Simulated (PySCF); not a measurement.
PySCF input (HF/def2-TZVPD):

```python
from pyscf import gto, scf, dft

mol = gto.M(
    atom='''
    C     1.56741911    0.19226190   -0.24238186
    C     0.25541148    0.08046390    0.08999925
    C    -0.91196046    0.43794183    0.72246319
    C    -0.97167878   -0.65593163   -0.33290280
    H     2.04624097   -0.53299267   -0.89217095
    H     2.19702805    0.97552997    0.17314871
    H    -1.42213992    1.39605464    0.69285021
    H    -1.16542224   -1.69042698   -0.02450359
    H    -1.29085491   -0.47658087   -1.37239106
    ''',
    basis='def2-tzvpd',
    charge=-1,
    spin=0,
    verbose=4,
)

mf = scf.RHF(mol).density_fit(auxbasis='def2-universal-jkfit')
mf.conv_tol = 1e-9
mf.max_cycle = 100
mf.max_memory = 1500
mf.kernel()
if not mf.converged:
    mf = mf.newton()
    mf.kernel(mf.make_rdm1())
mf.analyze()
```

End of the output:

```
Extra cycle  E= -154.291197172132  delta_E= -1.25e-11  |g|= 1.96e-06  |ddm|= 0.000182
converged SCF energy = -154.291197172132
**** SCF Summaries ****
Total Energy =                        -154.291197172131859
Nuclear Repulsion Energy =             101.816147061132853
One-electron Energy =                 -414.873146457795428
Two-electron Energy =                  158.765802224530717
Two-electron Coulomb Energy =          181.417900404489956
DFT Exchange-Correlation Energy =      -22.652098179959239
HOMO-LUMO gap [eV] =                     7.093969267775648
**** MO energy ****
MO #1   energy= -11.042021663515   occ= 2
MO #2   energy= -11.0287510661876  occ= 2
MO #3   energy= -10.9947275915038  occ= 2
MO #4   energy= -10.9799282468329  occ= 2
MO #5   energy= -0.929837799074736 occ= 2
MO #6   energy= -0.74566000185094  occ= 2
MO #7   energy= -0.601243058590914 occ= 2
MO #8   energy= -0.490569482134841 occ= 2
MO #9   energy= -0.423972321721088 occ= 2
MO #10  energy= -0.389936316045572 occ= 2
MO #11  energy= -0.374730699358622 occ= 2
MO #12  energy= -0.237402369986089 occ= 2
MO #13  energy= -0.206991264316919 occ= 2
MO #14  energy= -0.175376146966574 occ= 2
MO #15  energy= -0.0496151630853845 occ= 2
MO #16  energy= 0.211083401205375  occ= 0
MO #17  energy= 0.227793183870266  occ= 0
MO #18  energy= 0.238994171179226  occ= 0
MO #19  energy= 0.264404806289163  occ= 0
MO #20  energy= 0.286557225282622  occ= 0
MO #21  energy= 0.291791936637174  occ= 0
MO #22  energy= 0.32258627176465   occ= 0
MO #23  energy= 0.333129579789383  occ= 0
MO #24  energy= 0.355570368426714  occ= 0
MO #25  energy= 0.363565940845449  occ= 0
MO #26  energy= 0.365566148516409  occ= 0
MO #27  energy= 0.374279145198983  occ= 0
MO #28  energy= 0.40083922187021   occ= 0
MO #29  energy= 0.413481787969787  occ= 0
MO #30  energy= 0.421461140066306  occ= 0
MO #31  energy= 0.436842980485677  occ= 0
MO #32  energy= 0.443077573674083  occ= 0
MO #33  energy= 0.465222739012817  occ= 0
MO #34  energy= 0.474128143009065  occ= 0
MO #35  energy= 0.479383962565037  occ= 0
MO #36  energy= 0.486959568195441  occ= 0
MO #37  energy= 0.493069474993577  occ= 0
MO #38  energy= 0.507020450711953  occ= 0
MO #39  energy= 0.51958693517498   occ= 0
MO #40  energy= 0.52534176105274   occ= 0
MO #41  energy= 0.54679131412776   occ= 0
MO #42  energy= 0.547921763688344  occ= 0
MO #43  energy= 0.554108835073605  occ= 0
MO #44  energy= 0.55937197464234   occ= 0
MO #45  energy= 0.581136334894674  occ= 0
MO #46  energy= 0.582193608517396  occ= 0
MO #47  energy= 0.596442516621035  occ= 0
MO #48  energy= 0.597072538650576  occ= 0
MO #49  energy= 0.618346665418791  occ= 0
MO #50  energy= 0.625504013292957  occ= 0
MO #51  energy= 0.635110335619714  occ= 0
MO #52  energy= 0.640468362022599  occ= 0
MO #53  energy= 0.64419359008526   occ= 0
MO #54  energy= 0.656947807786928  occ= 0
MO #55  energy= 0.665115478908521  occ= 0
MO #56  energy= 0.692340563506947  occ= 0
MO #57  energy= 0.695463653131237  occ= 0
MO #58  energy= 0.704348743471205  occ= 0
MO #59  energy= 0.724189066419807  occ= 0
MO #60  energy= 0.732082726882918  occ= 0
MO #61  energy= 0.748855864204341  occ= 0
MO #62  energy= 0.763129794530875  occ= 0
MO #63  energy= 0.782415614559899  occ= 0
MO #64  energy= 0.803694618816082  occ= 0
MO #65  energy= 0.811889231711668  occ= 0
MO #66  energy= 0.844813010293017  occ= 0
MO #67  energy= 0.867991217068044  occ= 0
MO #68  energy= 0.895852105490562  occ= 0
MO #69  energy= 0.921617253855674  occ= 0
MO #70  energy= 0.937105937512095  occ= 0
MO #71  energy= 0.946110275716797  occ= 0
MO #72  energy= 0.95691155000677   occ= 0
MO #73  energy= 0.960760838329454  occ= 0
MO #74  energy= 0.987550920624688  occ= 0
MO #75  energy= 1.00110682913299   occ= 0
MO #76  energy= 1.03228047508395   occ= 0
MO #77  energy= 1.04134334927993   occ= 0
MO #78  energy= 1.04970563047377   occ= 0
MO #79  energy= 1.06314540682119   occ= 0
MO #80  energy= 1.07493304782133   occ= 0
MO #81  energy= 1.08562925911547   occ= 0
MO #82  energy= 1.11780020457782   occ= 0
MO #83  energy= 1.13807782862127   occ= 0
MO #84  energy= 1.1875127609918    occ= 0
MO #85  energy= 1.22466960950375   occ= 0
MO #86  energy= 1.26370476844778   occ= 0
MO #87  energy= 1.30935484977912   occ= 0
MO #88  energy= 1.34600979816677   occ= 0
MO #89  energy= 1.3713426265548    occ= 0
MO #90  energy= 1.43154110415962   occ= 0
MO #91  energy= 1.45961208203133   occ= 0
MO #92  energy= 1.53092584170439   occ= 0
MO #93  energy= 1.54093926244281   occ= 0
MO #94  energy= 1.57958434091494   occ= 0
MO #95  energy= 1.60045001875655   occ= 0
MO #96  energy= 1.62669925531737   occ= 0
MO #97  energy= 1.63130113684776   occ= 0
MO #98  energy= 1.6742446497909    occ= 0
MO #99  energy= 1.71705508977654   occ= 0
MO #100 energy= 1.75708532270091   occ= 0
MO #101 energy= 1.78805224424681   occ= 0
MO #102 energy= 1.81467120893845   occ= 0
MO #103 energy= 1.93523383671828   occ= 0
MO #104 energy= 1.98145887062667   occ= 0
MO #105 energy= 2.05606198817175   occ= 0
MO #106 energy= 2.15084709241858   occ= 0
MO #107 energy= 2.17436371901342   occ= 0
[...]
```
